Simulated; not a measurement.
The numbers below are computed, except where a source is named.
Nb III, 39 electrons, occupied as [Ar] 3d10 4s1 4p6 4d4 (not the ground configuration).

Level of theory: scalar-relativistic Kohn-Sham, AM05, spin-unpolarised, spherical densities, finite nucleus; Fermi nuclear charge, rms radius 4.324 fm (a radial shooting solver on a logarithmic mesh with Libxc functionals).

Energy parts (hartree):
total: -3812.82553
kinetic: 3924.73966
electron-nucleus: -9160.44694
Hartree: 1536.97798
exchange-correlation: -114.09624

Orbitals (lengths in bohr, moments of r in powers of bohr; <r^-3> diverges for s and p1/2):
[
 {"orbital": "1s", "occ.": "2", "eigenvalue (hartree)": "-691.1084", "<r>": "0.03613", "<1/r>": "42.36", "<r^-3>": "-"},
 {"orbital": "2s", "occ.": "2", "eigenvalue (hartree)": "-97.38608", "<r>": "0.1582", "<1/r>": "9.516", "<r^-3>": "-"},
 {"orbital": "2p", "occ.": "6", "eigenvalue (hartree)": "-87.08864", "<r>": "0.1378", "<1/r>": "9.267", "<r^-3>": "2343"},
 {"orbital": "3s", "occ.": "2", "eigenvalue (hartree)": "-16.90309", "<r>": "0.4437", "<1/r>": "3.249", "<r^-3>": "-"},
 {"orbital": "3p", "occ.": "6", "eigenvalue (hartree)": "-13.53664", "<r>": "0.4460", "<1/r>": "3.090", "<r^-3>": "384.0"},
 {"orbital": "3d", "occ.": "10", "eigenvalue (hartree)": "-8.02248", "<r>": "0.4327", "<1/r>": "2.856", "<r^-3>": "50.58"},
 {"orbital": "4s", "occ.": "1", "eigenvalue (hartree)": "-2.87703", "<r>": "1.146", "<1/r>": "1.188", "<r^-3>": "-"},
 {"orbital": "4p", "occ.": "6", "eigenvalue (hartree)": "-1.98515", "<r>": "1.275", "<1/r>": "1.052", "<r^-3>": "54.94"},
 {"orbital": "4d", "occ.": "4", "eigenvalue (hartree)": "-0.75166", "<r>": "1.782", "<1/r>": "0.7427", "<r^-3>": "3.952"},
 {"orbital": "5s", "occ.": "0", "eigenvalue (hartree)": "-0.63281", "<r>": "2.986", "<1/r>": "0.4335", "<r^-3>": "-"},
 {"orbital": "5p", "occ.": "0", "eigenvalue (hartree)": "-0.45241", "<r>": "3.589", "<1/r>": "0.3582", "<r^-3>": "6.793"}
]

The highest occupied level is 4d at -20.454 eV. The density falls to 0.001 e/bohr^3 at r = 3.66 bohr. The electron density at the nucleus is 8.367e+04 e/bohr^3 (large components only).

Time and hardware: the calculation behind this took 0.1 s on one thread (processor not recorded).
